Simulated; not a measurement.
Reactions of CH₇GaSSi, SMILES `[SiH3]C[S][GaH2]`.

Program: an electronic-structure code. Geometries: PBE0-D4/def2-TZVP. ΔE: electronic, gas phase. CCSD(T)/CBS is the MP2 limit (def2-TZVPP, def2-QZVPP) plus CCSD(T) − MP2 in def2-TZVPP, frozen cores. This one scheme is used for every species, atoms too. DFT in def2-TZVPP. B3LYP here is the variant with VWN-RPA as its local correlation; programs differ in this. No spin–orbit coupling; open shells (•) take unrestricted orbitals. Spin–orbit coupling would lower the free atoms: a little for C, S, Si; clearly for Ga. Bonds to Ga, Ge are less sure, by a few kJ/mol each and by 10 to 20 or more in all where they break to atoms, as the def2 sets lack core-valence functions. Scalar relativity is left out up to krypton. Each species was taken in one conformer, which may not be the lowest.

| reaction | B3LYP-D4 (kcal/mol) | CCSD(T)/CBS(def2) (kcal/mol) |
| --- | --- | --- |
| `[SiH3]C[S][GaH2]` → C• + Ga• + 7 H• + S• + Si• | 789.7 | 795.9 |
| `[SiH3]C[S][GaH2]` + `O[SiH2][GaH][OH]` → `[OH][GaH][GaH2]` + `O[SiH2]SC[SiH3]` | 3.5 | 3.1 |
| `[SiH3]C[S][GaH2]` → `C[SiH2][S][GaH2]` | -29.6 | -30.4 |
| `[SiH3]C[S][GaH2]` + `OC[SiH2][SiH3]` → `[SiH3][SiH2][GaH2]` + `OCSC[SiH3]` | 18.8 | 19.2 |
| `[SiH3]C[S][GaH2]` + `BC=C` → `[BH2][GaH2]` + `C=CSC[SiH3]` | 41.2 | 41.6 |
| `[SiH3]C[S][GaH2]` + `COB(O)S` → `COB(S)O[SiH3]` + `C[S][GaH2]` | -22.1 | -21.1 |
| `[SiH3]C[S][GaH2]` + `BC=O` → `O=CB[SiH3]` + `C[S][GaH2]` | 1.2 | 1.9 |
| `[SiH3]C[S][GaH2]` + GeH₄ → `[GaH2][GeH3]` + `[SiH3]CS` | 16.0 | 16.4 |
| `[SiH3]C[S][GaH2]` + ethanol → `CC[O][GaH2]` + `[SiH3]CS` | 8.9 | 9.5 |
| `[SiH3]C[S][GaH2]` → `C[S][GaH2]` + `[SiH2]` | 54.6 | 55.9 |

Largest T1 diagnostic: 0.021, for `BC=O`.

Wall-clock times of runs on species here (3 to 13 atoms): PBE0-D4/def2-TZVPP single point (22 runs), 0.25 to 6.5 s each on 2 to 4 threads, plus one NVIDIA H100 GPU for one of the runs; PBE0-D4/def2-TZVP vibrational analysis (15 runs), 0.9 s to 3.1 min each on 2 to 4 threads, plus one NVIDIA H100 GPU for 2 of the runs. They ran on various AMD EPYC, Arm Neoverse and Intel Xeon processors (where recorded). Some hosts and some GPUs were shared, and the program was a development build.
